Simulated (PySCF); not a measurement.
A PySCF script (with the pyscf-properties extension) for the NMR shieldings of SMILES [GeH3][C]#C[SiH2]C#CCCl, C5H7ClGeSi, on a GFN2-xTB geometry:

```python
import basis_set_exchange as bse
import numpy as np
from pyscf import gto, dft
from pyscf.prop import nmr

atoms = """
Cl   -4.847430   -0.605372    0.928119
C    -3.797926    0.349879   -0.189382
C    -2.529334   -0.307050   -0.365589
C    -1.479566   -0.886908   -0.483751
Si    0.129184   -1.774148   -0.710750
C     1.474569   -0.536222   -0.404934
C     2.371003    0.254526   -0.209720
Ge    3.781989    1.476825    0.093995
H    -3.671162    1.335987    0.260242
H    -4.336380    0.427492   -1.135223
H     0.217383   -2.244635   -2.098013
H     0.229902   -2.855830    0.274356
H     4.856725    0.792993    0.870753
H     4.327298    1.931250   -1.218131
H     3.269332    2.649204    0.860461
"""
names = dict.fromkeys(["Cl", "C", "Si", "Ge", "H"], "pcSseg-1")
basis = {el: gto.basis.parse(bse.get_basis(n, elements=[el], fmt="nwchem")) for el, n in names.items()}
mol = gto.M(atom=atoms, basis=basis, charge=0, verbose=0)
mf = dft.RKS(mol, xc="PBE0")
mf.grids.level = 2
mf.grids.alignment = dft.numint.BLKSIZE   # the property module wants whole blocks of grid points
mf.conv_tol = 1e-9
mf.kernel()

calc = nmr.RKS(mf)   # GIAO
C = mf.mo_coeff
Co = C[:, mf.mo_occ > 0]
resp = mf.gen_response(singlet=True, hermi=2)
def vind(x):   # induced exchange potential for any number of trial vectors
    d = np.einsum("pi,xij,qj->xpq", C, 2 * x.reshape(-1, C.shape[1], Co.shape[1]), Co, optimize=True)
    return np.einsum("xpq,pi,qj->xij", resp(d - d.transpose(0, 2, 1)), C, Co, optimize=True).ravel()
mo1, _ = nmr.rhf.solve_mo1(calc, with_cphf=vind)
sigma = calc.kernel(mo1)
for i, s in enumerate(sigma):   # ppm
    print("%2d %-2s %9.2f" % (i, mol.atom_pure_symbol(i), np.trace(s) / 3))
```

**Question.** Give the expected output.

**Answer.** 
```
 0 Cl    795.70
 1 C     148.84
 2 C      76.65
 3 C      95.54
 4 Si    443.07
 5 C      72.96
 6 C      73.59
 7 Ge   1616.96
 8 H      27.39
 9 H      27.42
10 H      26.95
11 H      26.92
12 H      27.78
13 H      27.80
14 H      27.78
```

These numbers come from an equivalent density-fitted implementation of the same equations, which agrees with the script to about 0.01 ppm for H and up to a few tenths of a ppm for heavy atoms, so last digits may differ.

Relativistic effects, spin–orbit coupling among them, are left out; they matter for Ge and for the light atoms bonded to it.

Size and cost of the density-fitted run: 209 basis functions, 72 s wall time on 1 thread of an Arm Neoverse N1, shared host; peak memory 1 GiB.
